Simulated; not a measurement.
Correlation energies from several functionals, in hartree. Species: Al3+ [Ne]; Bh [Rn] 5f14 6d5 7s2. All-electron calculation, non-relativistic Kohn-Sham, exchange-only PBE, spin-polarised, spherical densities, point nucleus. Program: a radial shooting solver on a logarithmic mesh with Libxc functionals. Every spin shell is full or empty, so the densities are truly spherical. Functionals are evaluated on that one density, not self-consistently.

| functional | Al3+ | Bh |
|---|---|---|
| PW92 | -0.84846 | -11.538 |
| VWN5 | -0.85284 | -11.583 |
| PZ | -0.84560 | -11.549 |
| PBE | -0.38208 | -6.9742 |
| PBEsol | -0.45037 | -7.7577 |
| LYP | -0.42120 | -5.9036 |
| AM05 | -0.76551 | -10.942 |
| OP (B88) | -0.42388 | -5.8145 |
| TPSS | -0.38546 | -6.9674 |
| revTPSS | -0.39465 | -7.0176 |

Timing: of two timed runs behind this, the shorter needed 0.15 s of wall time and the longer 0.53 s, on one thread (processor not recorded).
